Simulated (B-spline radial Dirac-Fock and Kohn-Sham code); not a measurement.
# Widths and yields of inner-shell holes in Cf

System: the Cf atom, configuration 1s2 2s2 2p6 3s2 3p6 3d10 4s2 4p6 4d10 4f14 5s2 5p6 5d10 5f10 6s2 6p6 6d2 (not the ground configuration).

The run's input, task.json:

```json
{"items": [{
  "Z": 98,
  "q": 0,
  "cfg": [[1, 0, 2], [2, 0, 2], [2, 1, 6], [3, 0, 2], [3, 1, 6], [3, 2, 10], [4, 0, 2], [4, 1, 6], [4, 2, 10], [4, 3, 14], [5, 0, 2], [5, 1, 6], [5, 2, 10], [5, 3, 10], [6, 0, 2], [6, 1, 6], [6, 2, 2]],
  "A": 251,
  "rrms": 5.8435,
  "do": ["binding", "quiet", "decay"],
  "holes": ["K", "L1", "L2", "L3", "M1", "M2", "M3", "M4", "M5", "N1", "N2", "N3", "N4", "N5", "N6", "N7"]
}]}
```

Command: `python xray_run.py task.json out`

Method: one-electron (LDA, Dirac) transition rates at Dirac-Fock energies. Computed with a radial B-spline solver.

Partial widths are in eV. Coster-Kronig decay leaves a hole in the same principal shell; its rates are the weakest part of the model, often 1.5 to 2.5 times too large and more for N holes. Holes without an open Auger channel, or with an unreliable SCF state, are not listed.

```csv
hole,radiative,Auger,Coster-Kronig,total,fluorescence yield,lifetime (fs)
K,117,2.31,0,119,0.981,0.00552
L1,3.41,2.33,11.4,17.2,0.198,0.0383
L2,5.81,3.15,2.49,11.4,0.508,0.0575
L3,4.81,4.92,0,9.73,0.494,0.0676
M1,0.171,1.80,18.3,20.2,0.00847,0.0325
M2,0.182,1.90,13.6,15.7,0.0116,0.0419
M3,0.205,2.79,8.78,11.8,0.0174,0.0559
M4,0.279,3.86,0.414,4.56,0.0612,0.144
M5,0.255,4.16,0,4.42,0.0578,0.149
N1,0.0112,0.557,14.9,15.4,0.000728,0.0426
N2,0.0136,0.599,12.0,12.6,0.00108,0.0523
N3,0.00928,0.686,8.72,9.42,0.000985,0.0699
N4,0.00640,0.827,6.06,6.89,0.000928,0.0955
N5,0.00492,0.944,5.63,6.58,0.000748,0.100
N6,0.000220,0.662,0.00124,0.663,0.000332,0.993
N7,0.000196,0.735,0,0.735,0.000266,0.896
```
